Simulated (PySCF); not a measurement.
Compound: C3F5N2O2S (charge -1).
Cartesian coordinates in Å at the GFN2-xTB level; atoms count from 1:
```xyz
13
C3F5N2O2S angstrom
N     -3.4235    0.1875   -1.6750
C     -2.7352   -0.2306   -0.8476
N     -2.0494   -0.8316    0.0633
S     -0.8676   -0.1753    0.8275
O     -0.8818    1.2545    0.9929
O     -0.4871   -0.9738    1.9554
C      0.6652   -0.3999   -0.3323
F      0.3640   -0.1143   -1.6225
F      1.0954   -1.6851   -0.3183
C      1.7889    0.5171    0.1264
F      1.9404    0.5071    1.4479
F      2.9962    0.1685   -0.3805
F      1.5901    1.7764   -0.2548
```

Computed at PBE0/pcSseg-1 (PySCF, non-relativistic), with Q(14N) = 0.02044 b, Q(33S) = −0.0678 b, Q(17O) = −0.0256 b: N1, 14N (I = 1): χzz = -2.935 MHz, η = 0.380; N3, 14N (I = 1): χzz = 4.292 MHz, η = 0.301; S4, 33S (I = 3/2): χzz = -7.977 MHz, η = 0.751; O5, 17O (I = 5/2): χzz = -7.824 MHz, η = 0.179; O6, 17O (I = 5/2): χzz = -8.190 MHz, η = 0.260.

Task: Where would the pure quadrupole (NQR) lines of 14N at N1 fall for the rigid, isolated species?

Result: From ν± = (3/4)|χ|(1 ± η/3) and ν0 = |χ|η/2: ν+ 2.480 MHz, ν− 1.922 MHz, ν0 0.557 MHz (nitrogen bonded to C).

Task: Find the zero-field quadrupole resonance frequencies of 14N at N3.

Result: From ν± = (3/4)|χ|(1 ± η/3) and ν0 = |χ|η/2: ν+ 3.541 MHz, ν− 2.896 MHz, ν0 0.645 MHz (nitrogen bonded to C and S).

Task: Find the zero-field quadrupole resonance frequencies of 33S at S4.

Result: From ν = (|χ|/2)√(1 + η²/3): ν = 4.347 MHz (sulfonyl sulfur).

Task: Where would the pure quadrupole (NQR) lines of 17O at O5 fall for the rigid, isolated species?

Result: From the eigenvalues of H = χ/[4I(2I − 1)] × [3Iz² − I(I + 1) + η(Ix² − Iy²)], steps between neighbouring levels, labelled as for η = 0: ±1/2↔±3/2 1.214 MHz, ±3/2↔±5/2 2.332 MHz (sulfonyl oxygen).

Task: Where would the pure quadrupole (NQR) lines of 17O at O6 fall for the rigid, isolated species?

Result: From the eigenvalues of H = χ/[4I(2I − 1)] × [3Iz² − I(I + 1) + η(Ix² − Iy²)], steps between neighbouring levels, labelled as for η = 0: ±1/2↔±3/2 1.316 MHz, ±3/2↔±5/2 2.425 MHz (sulfonyl oxygen).

In a crystal, neighbours and librations shift these lines. The pcSseg-1 basis has no diffuse functions, a weakness for an anion. GFN2-xTB bond lengths can be off by several hundredths of an ångström, more for odd bonds, and the gradients follow them. With so small a basis the couplings can be 20 % off.

One conformer stands for the species.

Timing: the PBE0/pcSseg-1 NMR shielding run behind this (13 atoms in its input) needed 3.2 min of wall time on one thread (processor not recorded).
